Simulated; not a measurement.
Consider the redistribution: `[F][GeH]([F])[Cl]` + `BC` → `[CH3][GeH]([F])[Cl]` + `BF`.

Isolated molecules relaxed with PBE0-D4/def2-TZVP; ΔE leaves out vibrations. CCSD(T)/CBS adds triple-zeta CCSD(T) − MP2 to the extrapolated MP2 energy (def2 sets, frozen cores). This one scheme is used for every species. For Ge outer-core shells are correlated without core-valence functions, which leaves a few kJ/mol of doubt a bond. Scalar relativity is left out up to krypton.

```csv
species,CCSD(T)/CBS(def2) energy (Eh)
`[F][GeH]([F])[Cl]`,-2736.19042
`BC`,-65.83255
`[CH3][GeH]([F])[Cl]`,-2676.23424
`BF`,-125.82039
```

**Question.** Work out ΔE.

**Answer.** ΔE = (-2676.23424) + (-125.82039) − (-2736.19042) − (-65.83255) = -0.03166 Eh = -0.86 eV.

**Question.** What do rigid-rotor, harmonic-oscillator terms from PBE0-D4/def2-TZVP frequencies (298.15 K, 1 bar) make of the CCSD(T)/CBS value? (Estimate.)

**Answer.** The calculation gave: ΔZPE = +0.03 eV, ΔH = -0.83 eV, ΔS = -5 J/(mol·K), ΔG = -0.81 eV.

Largest T1 diagnostic among the species: 0.013.

Leaving LDA and LC-ωPBE aside and taking each functional with its dispersion term where it has one, the values, not all of them listed here, spread over 0.12 eV, from BHLYP-D4 to B97M-V. LDA lies −0.05 eV from PBE without D4. In def2-TZVPP, CCSD(T) changes the Hartree–Fock value by −0.07 eV (the triples alone add −0.01 eV) and MP2 changes it by −0.09 eV.

Wall times of runs on species here (4 to 8 atoms): LC-wPBE/def2-TZVPP single point, 1.5 s on 2 threads; BHLYP-D4/def2-TZVPP single point (4 runs), 0.35 to 3.2 s each on 2 to 4 threads; PBE0-D4/def2-TZVP relaxation (4 runs), 1.9 to 24 s each on 2 to 4 threads; PBE0-D4/def2-TZVP vibrational analysis (4 runs), 2.1 to 97 s each on 2 to 4 threads. The processor wasn't recorded. The program was a development build.
